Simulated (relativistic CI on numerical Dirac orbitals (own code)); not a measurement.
**What each ingredient does to the levels of Lv57+**

Base calculation: Dirac-Coulomb-Breit CI, KLI orbitals optimised for each configuration, model QED (radiative potential, 1s self-energy scaled to tabulated hydrogen-like ionisation energies up to Z = 110 and extrapolated), unscaled Slater integrals.

Configuration list (outside the closed core [Ar] 3d10): 4s2 4p6 4d10 4f13, 4s2 4p6 4d9 4f14, 4s2 4p6 4d10 4f12 5s, 4s2 4p6 4d10 4f11 5s2, 4s2 4p5 4d10 4f14, 4s2 4p6 4d10 4f12 5p, 4s2 4p6 4d10 4f11 5s 5p, 4s2 4p6 4d9 4f13 5s, 4s2 4p6 4d9 4f12 5s2, 4s2 4p6 4d10 4f12 5d, 4s2 4p6 4d8 4f14 5s, 4s2 4p6 4d10 4f11 5s 5d, 4s 4p6 4d10 4f14, 4s2 4p6 4d9 4f13 5p, 4s2 4p6 4d10 4f12 5f, 4s2 4p6 4d8 4f14 5p. Levels of other configurations are missing.

Variants: (1) configuration mixing switched off. Shifts of the energy above 4s2 4p6 4d10 4f13 2F°_7/2, in eV, for the lowest level and the first level of each name with at least 55 % of one term (blank where a level changes its place among those of its configuration and J or its character, or is not in the variant):

| Level | Base | Δ(1) |
| --- | --- | --- |
| 4s2 4p6 4d10 4f13 2F°_7/2 | 0.000 | 0.000 |
| 4s2 4p6 4d10 4f13 2F°_5/2 | 46.454 | -0.021 |
| 4s2 4p6 4d10 4f12 5s 4H_13/2 | 461.230 | +0.185 |
| 4s2 4p6 4d10 4f12 5s 2H_11/2 | 463.717 | +0.295 |
| 4s2 4p6 4d10 4f12 5s 4F_9/2 | 463.890 | +0.354 |
| 4s2 4p6 4d10 4f12 5s 4H_11/2 | 507.633 | +0.162 |
| 4s2 4p6 4d10 4f12 5s 4H_9/2 | 507.696 | +0.328 |
| 4s2 4p6 4d10 4f12 5s 4F_7/2 | 510.118 | +0.421 |
| 4s2 4p6 4d10 4f12 5s 4F_5/2 | 511.785 | +0.449 |
| 4s2 4p6 4d10 4f12 5s 2I_13/2 | 520.590 | +0.201 |
| 4s2 4p6 4d10 4f12 5s 2I_11/2 | 520.835 | +0.379 |
| 4s2 4p6 4d10 4f12 5s 4P_3/2 | 524.255 | +0.740 |
| 4s2 4p6 4d10 4f12 5s 2P_1/2 | 525.945 | +0.729 |
| 4s2 4p6 4d10 4f12 5s 4H_7/2 | 554.954 | +0.382 |
| 4s2 4p6 4d9 4f14 2D_5/2 | 564.074 | +0.026 |
| 4s2 4p6 4d10 4f12 5p 2P°_1/2 | 610.543 | +1.157 |
| 4s2 4p6 4d10 4f12 5p 2K°_13/2 | 643.171 | -0.058 |
| 4s2 4p6 4d10 4f12 5p 2H°_11/2 | 644.159 | +0.403 |
| 4s2 4p6 4d9 4f14 2D_3/2 | 719.223 | +0.097 |
| 4s2 4p6 4d10 4f11 5s2 4I°_15/2 | 939.934 | -0.049 |
| 4s2 4p6 4d10 4f12 5p 4I°_15/2 | 953.027 | -0.081 |

At this charge energies of transitions that change n are usually good to better than 1 %, and those within a shell (Δn = 0) to a few per cent.

Ionisation energy from the two ground configurations alone: base 3562.39 eV.

LS names give the leading component of a level, which can be under half, so a name can repeat, a term be missing and a line seem to break the LS rules.

Two timed runs behind this took 2.3 s of wall time each, on one thread (processor not recorded).
